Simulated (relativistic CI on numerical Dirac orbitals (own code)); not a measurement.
**One change at a time: Cn80+**

Base calculation: Dirac-Coulomb-Breit CI, orbitals from a KLI potential per configuration, model QED, unscaled Slater integrals.

CI space (outside the closed core [Ar] 3d10): 4s2 4p2, 4s2 4p 4d, 4s 4p3, 4s2 4d2, 4s2 4p 4f, 4p4, 4s 4p2 4d, 4s2 4f2, 4s 4p2 4f, 4s2 4d 4f, 4p2 4d2, 4s 4p 4d2, 4p2 4f2, 4p3 4d, 4s 4p 4d 4f, 4p3 4f. Levels of other configurations are missing.

Variants: (1) Breit term removed. Shifts of the energy above 4s2 4p2 3P_0, in eV, for the lowest level and the first level of each name with at least 55 % of one term (blank where a level changes its place among those of its configuration and J or its character, or is not in the variant):

| Level | Base | Δ(1) |
| --- | --- | --- |
| 4s2 4p2 3P_0 | 0.00 | 0.00 |
| 4s2 4p2 3P_1 | 947.53 | +9.45 |
| 4s2 4p2 1D_2 | 954.44 | +9.70 |
| 4s2 4p 4d 3F°_2 | 1241.86 | +11.03 |
| 4s2 4p 4f 3G_3 | 1739.74 | +15.09 |
| 4s2 4p2 3P_2 | 1908.83 | +18.79 |
| 4s2 4p2 1S_0 | 1924.99 | +18.48 |
| 4s 4p3 3D°_3 | 2113.02 | +12.97 |
| 4s 4p3 3P°_0 | 2121.60 | +12.39 |
| 4s 4p3 1D°_2 | 2138.76 | +13.11 |
| 4s2 4p 4d 3P°_0 | 2224.23 | +19.59 |
| 4p4 3P_2 | 2347.55 | +6.98 |
| 4s2 4p 4d 3F°_4 | 2371.01 | +22.97 |
| 4s 4p2 4d 5D_0 | 2385.45 | +12.77 |

At this charge energies of transitions that change n are usually good to better than 1 %, and those within a shell (Δn = 0) to a few per cent.

Ionisation energy from the two ground configurations alone: base 7647.08 eV; Breit term removed 7665.38 eV.

LS names give the leading component of a level, which can be under half, so a name can repeat, a term be missing and a line seem to break the LS rules.

Cost: of two timed runs behind this, the shorter took 0.5 s of wall time and the longer 0.67 s, on one thread (processor not recorded).
